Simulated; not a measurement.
All-electron atom: Pu LXXI in [Ar] 3d6.

Calculated with a radial shooting solver on a logarithmic mesh with Libxc functionals: Dirac Kohn-Sham, BLYP, spin-unpolarised, spherical densities, finite nucleus; open shells fill j = l - 1/2 first; Fermi nuclear charge, rms radius 5.8948 fm.

Energy parts (eV):
| part | energy |
|---|---|
| total | -667149.75 |
| kinetic | 852444.79 |
| electron-nucleus | -1594044.32 |
| Hartree | 82620.78 |
| exchange-correlation | -8171.00 |

Orbitals (lengths in bohr, moments of r in powers of bohr; <r^-3> diverges for s and p1/2):
orbital  occ.  eigenvalue (eV)      <r^2>  <r^-3>      <r>
1s1/2       2        -127147.9  0.0002465       -  0.01323
2s1/2       2        -28086.88   0.003584       -  0.05446
2p1/2       2        -27350.16   0.002452       -  0.04392
2p3/2       4        -23048.89   0.003588   38650  0.05429
3s1/2       2        -10524.29    0.02180       -   0.1376
3p1/2       2        -10213.60    0.01935       -   0.1285
3p3/2       4        -9127.850    0.02445   10670   0.1452
3d3/2       4        -8676.483    0.01790    1925   0.1241
3d5/2       2        -8450.064    0.01922    1466   0.1290

The highest occupied level is 3d5/2 at -8450.1 eV. Summed over all electrons, <r^2> = 0.3171 bohr^2, which gives a Langevin (diamagnetic) susceptibility term of -0.251 x 10^-6 cm^3/mol. The density falls to 0.001 e/bohr^3 at r = 0.48 bohr. The electron density at the nucleus is 7.182e+06 e/bohr^3. For comparison, the ionisation energy in NIST's Atomic Spectra Database is 8540 eV (theoretical). In exact Kohn-Sham theory the highest level is minus the ionisation energy; the functional's error, spin-orbit coupling or QED terms that a run lacks, the filling of open shells and the uncertainty of a tabulated value can all part the two.

Beside tabulated values, note that spin-unpolarised runs miss the spin-polarisation part of the exchange energy of open shells.

Time and hardware: the calculation behind this needed 0.07 s of wall time on one thread (processor not recorded).
